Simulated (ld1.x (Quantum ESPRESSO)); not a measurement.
Building the PAW potential for Np (LDA (PZ), scalar-relativistic).

Input for ld1.x (Quantum ESPRESSO) 7.5:

```
&input
   title='Np', zed=93., rel=1, dft='PZ', iswitch=3,
   config='[Rn] 5f4 6d1 7s1.75 7p0',
   nld=4, rlderiv=3.70, eminld=-6.0, emaxld=5.0, deld=0.02
 /
 &inputp
   pseudotype=3, lpaw=.true., tm=.true., lloc=-1, rcloc=0.75,
   nlcc=.true., new_core_ps=.true., rcore=0.80,
   which_augfun='GAUSS', rmatch_augfun=0.65,
   file_pseudopw='Np.UPF', file_wfcaegen='ae.wfc', file_wfcncgen='nc.wfc', file_beta='beta', file_chi='chi', file_wfcusgen='us.wfc'
 /
8
6S  1  0   2.00   0.00  1.80  2.15  0.0
7S  2  0   1.75   0.00  1.80  2.15  0.0
6P  2  1   6.00   0.00  0.70  0.90  0.0
7P  3  1   0.00   0.00  0.70  0.90  0.0
6D  3  2   1.00   0.00  2.60  3.40  0.0
6D  3  2   0.00   0.25  2.60  3.40  0.0
5F  4  3   4.00   0.00  1.75  2.05  0.0
5F  4  3   0.00   3.15  1.75  2.05  0.0
 &test
   configts(1)='5f4 6s2 6p6 6d1 7s1.75 7p0'
 /
```

Command:

```bash
ld1.x < Np.in > Np.out
```

The program printed (shortened: banner, matrices, multipoles, cross overlaps and the repeated all-electron block are left out):

```
[... start of the log left out ...]
     s(7S/7S) =  1.000000  <r> =   3.8809  <r2> =   16.9709  r(max) =   3.3364
     s(7P/7P) =  1.000000  <r> =   5.5544  <r2> =   35.0081  r(max) =   4.7346

     ------------------------ End of All-electron run ------------------------

     --------------------- Generating PAW atomic setup --------------------

      Generating local potential from pseudized AE potential:
      Matching radius rcloc =   0.7500

      Local pseudo, rcloc= 0.754 Estimated cut-off energy=    43.23 Ry

      Computing core charge for nlcc:

       r > 0.80 : true rho core
      Core charge pseudized with two Bessel functions
      Integrated core pseudo-charge :  28.67
      Wfc-us  6S rcutus= 2.154  Estimated cut-off energy=    11.83 Ry
      Wfc-us  7S rcutus= 2.154  Estimated cut-off energy=    23.30 Ry
      Wfc-us  6P rcutus= 0.898  Estimated cut-off energy=   158.51 Ry
      Wfc-us  7P rcutus= 0.898  Estimated cut-off energy=   164.62 Ry
      Wfc-us  6D rcutus= 3.378  Estimated cut-off energy=    10.08 Ry
      Wfc-us  6D rcutus= 3.378  Estimated cut-off energy=    13.57 Ry
      Wfc-us  5F rcutus= 2.049  Estimated cut-off energy=    38.04 Ry
      Wfc-us  5F rcutus= 2.049  Estimated cut-off energy=    34.28 Ry

     Required augmentation: GAUSS   radius:    0.650000
     Message from routine us2paw:
     GAUSS augmentation functions are ususally harder than BESSEL; use BESSEL instead unless you have discontinuity in local potential

 %%%%%%%%%%%%%%%%%%%%%%%%%%%%%%%%%%%%%%%%%%%%%%%%%%%%%%%%%%%%%%%%%%%%%%%%%%%%%%
     Error in routine new_paw_hamiltonian (1):
     negative rho
 %%%%%%%%%%%%%%%%%%%%%%%%%%%%%%%%%%%%%%%%%%%%%%%%%%%%%%%%%%%%%%%%%%%%%%%%%%%%%%

     stopping ...
```

The run stopped because the spherical valence density built from the smooth waves and the augmentation charge turned negative at some radius.

The run took about 0.18 s on one core of a shared server CPU.
